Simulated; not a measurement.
Ce4+, configuration [Kr] 4d10 5s2 5p4 5d2 (not the ground configuration). Method: scalar-relativistic Kohn-Sham, PW91, spin-polarised, spherical densities, point nucleus; open shells are filled with parallel spins first (spin-orbit coupling, left out, can overturn this in heavy ions); computed with a radial shooting solver on a logarithmic mesh with Libxc functionals.

Radial electron density D(r) = 4 pi r^2 rho(r):

r (bohr)  D(r) (e/bohr)   spin D(r)
0.001145          3.487  -0.0000557
0.001322          4.434  -0.0000700
0.001527          5.619  -0.0000874
0.001763          7.095   -0.000108
0.00202           8.810   -0.000131
0.002333          11.03   -0.000158
0.002694          13.72   -0.000187
0.003112          16.96   -0.000214
0.003565          20.59   -0.000235
0.004117          25.06   -0.000242
0.004755          30.20   -0.000219
0.005447          35.65   -0.000147
0.006291          41.96   0.0000199
0.007265          48.66    0.000340
0.008391          55.47    0.000906
0.009613          61.68     0.00179
0.0111            67.58     0.00328
0.01282           72.27     0.00559
0.01481           75.30     0.00909
0.01696           76.35      0.0139
0.01959           75.51      0.0209
0.02263           73.07      0.0305
0.02613           69.95      0.0429
0.02994           67.58      0.0571
0.03457           67.13      0.0740
0.03993           69.96      0.0909
0.04575           75.93       0.104
0.05283           84.73       0.112
0.06102           93.65       0.111
0.07047           99.47      0.0993
0.08073           99.73      0.0838
0.09324           94.00      0.0737
0.1077            84.56      0.0861
0.1244            76.23       0.134
0.1425            73.54       0.209
0.1645            77.28       0.292
0.19              83.95       0.327
0.2177            86.48       0.277
0.2514            79.80       0.145
0.2904            63.93      0.0195
0.3353            45.70      0.0304
0.3842            33.94       0.231
0.4437            30.82       0.564
0.5124            33.95       0.792
0.5918            36.26       0.707
0.678             33.48       0.367
0.783             25.95      0.0373
0.9043            17.63       0.116
1.044             11.79       0.751
1.196             9.080        1.67
1.382             7.810        2.54
1.596             6.655        2.91
1.828             5.134        2.67
2.111             3.337        2.01
2.438             1.829        1.25
2.816            0.8439       0.639
3.226            0.3472       0.287
3.726            0.1141       0.102
4.303           0.03072      0.0290
4.97           0.006107     0.00594
5.694         0.0009465    0.000934

D(r) has 4 maxima, at r = 0.0171, 0.0757, 0.214, 0.592 bohr, and minima at 0.0330, 0.141, 0.433 bohr, inside which lie 1.96, 11.20, 28.93 electrons.

The run behind this needed 0.37 s (wall time) on one thread (processor not recorded).
